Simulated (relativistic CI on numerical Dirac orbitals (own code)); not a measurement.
## Inner-shell lines of Dy⁴⁴⁺

These numbers are calculated, not measured: Dirac-Coulomb-Breit CI, orbitals from a KLI potential per configuration, model QED (radiative potential, 1s self-energy scaled to tabulated hydrogen-like ionisation energies), valence Slater integrals scaled by 0.85 (own radial code, finite nucleus).

Configuration list (outside the closed core 1s2 2s2 3s2 3p6): 2p6 3d4, 2p5 3d5, 2p5 3d4 4s. Levels of other configurations are missing.

The table holds the strongest lines. The upper levels have an inner-shell vacancy. Auger decay, open to those above the ionisation limit, is not computed, and radiative decays to configurations outside the model are missing too. Absolute energies can be off by a few tenths of a per cent, and at this charge the scaling can make term splittings too narrow, so close lines can change order. LS names give the leading component, which can be well under half, for lower levels too. Brackets number the levels in order of energy.

```
  λ (Å)                Upper              Lower   A (s⁻¹)  gA (s⁻¹)
1.84594   2p5 3d5 3G°_4 [63]   2p6 3d4 3F_3 [5]  5.38e+14  4.84e+15
1.84594  2p5 3d5 3H°_6 [145]  2p6 3d4 3H_6 [23]  7.59e+14  9.87e+15
 1.8452  2p5 3d5 1G°_4 [162]  2p6 3d4 1G_4 [29]  8.01e+14  7.21e+15
1.84488  2p5 3d5 3G°_5 [150]  2p6 3d4 3G_5 [22]  7.41e+14  8.15e+15
1.84462  2p5 3d5 3G°_4 [144]  2p6 3d4 5D_4 [19]  6.93e+14  6.24e+15
1.84403  2p5 3d5 1I°_6 [113]  2p6 3d4 1I_6 [11]  1.04e+15  1.35e+16
 1.8439   2p5 3d5 5F°_2 [66]   2p6 3d4 5D_2 [4]  9.94e+14  4.97e+15
1.84388  2p5 3d5 3H°_5 [110]  2p6 3d4 3H_5 [10]  1.03e+15  1.13e+16
1.84385  2p5 3d5 3F°_4 [133]  2p6 3d4 3F_4 [17]  9.73e+14  8.76e+15
1.84375  2p5 3d5 3F°_3 [165]  2p6 3d4 3F_3 [28]  9.93e+14  6.95e+15
1.84363  2p5 3d5 3H°_4 [103]   2p6 3d4 3H_4 [8]  5.53e+14  4.97e+15
1.84327   2p5 3d5 3F°_3 [71]   2p6 3d4 3F_3 [5]  7.09e+14  4.96e+15
1.84281   2p5 3d5 3F°_4 [69]   2p6 3d4 3F_4 [3]  1.23e+15  1.10e+16
1.84269  2p5 3d5 1F°_3 [168]  2p6 3d4 1G_4 [29]  1.04e+15  7.27e+15
1.84254   2p5 3d5 3F°_2 [76]   2p6 3d4 3F_3 [5]  9.51e+14  4.76e+15
 1.8421  2p5 3d5 3G°_4 [118]  2p6 3d4 3H_5 [10]  1.05e+15  9.44e+15
1.84188  2p5 3d5 3D°_3 [173]  2p6 3d4 3F_4 [32]  1.36e+15  9.51e+15
1.84188  2p5 3d5 1F°_3 [125]  2p6 3d4 3G_4 [13]  7.02e+14  4.91e+15
 1.8417  2p5 3d5 3F°_2 [116]   2p6 3d4 5D_3 [9]  1.12e+15  5.60e+15
1.84169  2p5 3d5 3F°_4 [157]  2p6 3d4 3G_5 [22]  1.21e+15  1.09e+16
1.84109  2p5 3d5 3G°_5 [123]  2p6 3d4 1I_6 [11]  8.81e+14  9.69e+15
1.84083  2p5 3d5 3G°_5 [160]  2p6 3d4 3H_6 [23]  1.42e+15  1.56e+16
1.84026  2p5 3d5 3D°_3 [158]  2p6 3d4 5D_4 [19]  9.84e+14  6.89e+15
1.66103  2p5 3d5 3F°_4 [190]  2p6 3d4 3F_4 [17]  5.62e+14  5.06e+15
1.66063  2p5 3d5 3H°_6 [180]  2p6 3d4 1I_6 [11]  4.87e+14  6.33e+15
1.65906  2p5 3d5 3D°_3 [176]   2p6 3d4 3F_4 [3]  8.05e+14  5.63e+15
1.65826  2p5 3d5 3F°_4 [224]  2p6 3d4 1G_4 [29]  7.32e+14  6.59e+15
1.65802  2p5 3d5 3H°_6 [213]  2p6 3d4 3H_6 [23]  8.65e+14  1.12e+16
1.65795  2p5 3d5 3G°_5 [239]  2p6 3d4 3F_4 [32]  7.10e+14  7.81e+15
1.65784  2p5 3d5 3F°_4 [214]  2p6 3d4 3G_5 [22]  6.53e+14  5.88e+15
1.65769  2p5 3d5 1F°_3 [243]  2p6 3d4 1D_2 [33]  6.78e+14  4.74e+15
1.65761  2p5 3d5 1F°_3 [219]  2p6 3d4 3D_3 [26]  7.07e+14  4.95e+15
1.65726  2p5 3d5 3G°_5 [188]  2p6 3d4 1I_6 [11]  8.77e+14  9.64e+15
1.65722  2p5 3d5 3F°_4 [241]  2p6 3d4 3F_4 [32]  7.36e+14  6.63e+15
 1.6572  2p5 3d5 3G°_5 [212]  2p6 3d4 5D_4 [19]  4.39e+14  4.83e+15
```

Cost: the run behind this took 0.95 s (wall time) on one thread (processor not recorded).
